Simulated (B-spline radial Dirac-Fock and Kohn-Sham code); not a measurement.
## Ionisation of each subshell: Np⁹⁺

System: the Np⁹⁺ ion in the configuration [Xe] 4f14 5d10 5f1 6s2 6p3; nuclear rms radius 5.7436 fm (A = 237).

Input of the calculation (task.json; shells as n, l, electrons):

```json
{"items": [{
  "Z": 93,
  "q": 9,
  "cfg": [[1, 0, 2], [2, 0, 2], [2, 1, 6], [3, 0, 2], [3, 1, 6], [3, 2, 10], [4, 0, 2], [4, 1, 6], [4, 2, 10], [4, 3, 14], [5, 0, 2], [5, 1, 6], [5, 2, 10], [5, 3, 1], [6, 0, 2], [6, 1, 3]],
  "A": 237,
  "rrms": 5.7436,
  "do": ["binding"]
}]}
```

Command: `python xray_run.py task.json out`

Model: Dirac-Fock (average of configuration) total-energy differences with a finite nucleus, the Breit interaction including its frequency dependence, and self-energy and vacuum-polarisation corrections. Program: a B-spline atomic structure program. Correlation and solid-state effects are left out. Energies are counted from the vacuum level. Not every subshell is listed.

All terms are in eV, carry their sign (relaxation lowers the binding energy) and add up to the binding energy; ⟨r⟩ is the mean radius of the orbital in the initial state.

```tsv
subshell	−ε (Koopmans)	relaxation	Gaunt	retardation	self-energy	vacuum polarisation	binding energy	⟨r⟩ (bohr)
K	119671.1	-101.20	-551.77	53.40	-356.60	90.51	118805.4	0.013
L1	22739.9	-58.82	-67.38	5.25	-58.68	14.38	22574.7	0.056
L2	21913.5	-64.82	-113.64	10.79	-5.41	1.74	21742.1	0.045
L3	17870.1	-58.44	-71.64	17.16	-5.37	-0.43	17751.4	0.055
M1	5944.7	-31.46	-13.33	1.03	-13.78	3.37	5890.6	0.145
M2	5569.5	-33.17	-22.53	1.74	-1.61	0.45	5514.4	0.136
M3	4625.8	-29.65	-13.71	3.47	-1.41	-0.14	4584.3	0.154
M4	4036.1	-33.39	-10.02	0.98	0.89	-0.15	3994.4	0.133
M5	3847.2	-32.26	-7.02	1.07	0.41	-0.14	3809.3	0.139
N1	1667.7	-12.63	-3.04	0.24	-3.66	0.90	1649.5	0.314
N2	1496.8	-12.94	-5.26	0.39	-0.34	0.11	1478.7	0.313
N3	1246.1	-11.06	-2.87	0.83	-0.30	-0.05	1232.7	0.348
N4	973.5	-11.35	-1.62	0.13	0.28	-0.05	960.9	0.344
N5	927.3	-10.84	-0.90	0.16	0.17	-0.05	915.8	0.355
N6	567.8	-11.69	0.11	-0.10	0.25	-0.04	556.3	0.344
N7	555.8	-11.41	0.43	-0.09	0.21	-0.04	544.9	0.349
O1	485.9	-3.51	-0.66	0.04	-0.90	0.22	481.1	0.655
O3	355.4	-2.72	-0.55	0.18	-0.04	-0.02	352.2	0.752
O4	248.5	-2.31	-0.19	0.01	0.09	-0.02	246.1	0.829
O5	239.1	-2.14	-0.05	0.02	0.06	-0.02	237.0	0.854
O6,7	129.1	-1.08	0.14	-0.02	0.05	-0.01	128.1	1.108
P1	170.2	-0.50	-0.16	0.01	-0.23	0.06	169.4	1.336
P2,3	137.5	-0.35	-0.18	0.04	0.00	0.00	137.0	1.563
```

For the deepest level, K (1s), the Breit terms make up -0.419 % of the binding energy, QED -0.224 % and orbital relaxation -0.085 %.

Spin-orbit splittings: 2p 3990.8 eV, 3p 930.1 eV, 3d 185.1 eV, 4p 246.1 eV, 4d 45.13 eV, 4f 11.45 eV, 5d 9.12 eV.

Going to the tabulated ground configuration of the next ion removes an electron from P2,3 (6p), computed at 137.0 eV. NIST lists 136 ± 7 eV as the ionisation energy of this species (theoretical), -1.03 eV from the computed value, within the stated uncertainty.
